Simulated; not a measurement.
Ideal-gas functions of `[NH2][Ta](=[S])([Cl])[Cl]` at 500 K and 1 bar, from a frequency run at PBE0-D4/def2-TZVP.

Molar mass 299.94 g/mol, point group Cs (symmetry number 1), electronic degeneracy 1, moments of inertia 329.732, 360.242, 474.138 u Å². Harmonic wavenumbers (cm⁻¹, unscaled): 107, 126, 133, 157, 195, 363, 393, 411, 537, 546, 617, 713, 1540, 3557, 3666.

Use S(trans) = R[1.5 ln M + 2.5 ln T − 1.1517]; rotational temperatures θ = 24.2544 K / I; S(rot) = R[ln(√π/σ · √(T³/θAθBθC)) + 1.5]; for each mode x = 1.438777 ν̃/T, S = R[x/(eˣ − 1) − ln(1 − e⁻ˣ)] and H = RT x/(eˣ − 1); 1 cm⁻¹ = 0.0119627 kJ/mol; R = 8.31446 J/(mol·K).

By hand: the entropy, in J/(mol·K).

Translation 190.7. Rotation: θ = 0.0736, 0.0673, 0.0512 K, giving 129.2. Vibration, mode by mode: 18.14, 16.80, 16.35, 14.99, 13.23, 8.32, 7.72, 7.39, 5.48, 5.36, 4.55, 3.66, 0.54, 0.00, 0.00, in all 122.5. Electronic 0.0. Sum 442.4 J/(mol·K).

By hand: H − E and G − E in kJ/mol, counted from the electronic energy.

Zero-point energy ½ × 13061 × 0.0119627 = 78.1; thermal vibration 30.0; translation, rotation and pV give 4 RT = 16.6. H − E = 124.7 kJ/mol, and G − E = 124.7 − 500 × 442.4/1000 = -96.5 kJ/mol.

Vibration gives 28 % of the entropy, 51.3 J/(mol·K) of it from the modes under 150 cm⁻¹: soft modes count most, and the harmonic formula is weakest for them. The sum counts one conformer and one mirror image; others add a mixing term.

Wall times of runs on this molecule (7 atoms): PBE0-D4/def2-TZVP relaxation, 27 s; PBE0-D4/def2-TZVP vibrational analysis, 2.5 min. They ran on 4 threads (processor not recorded). The program was a development build.
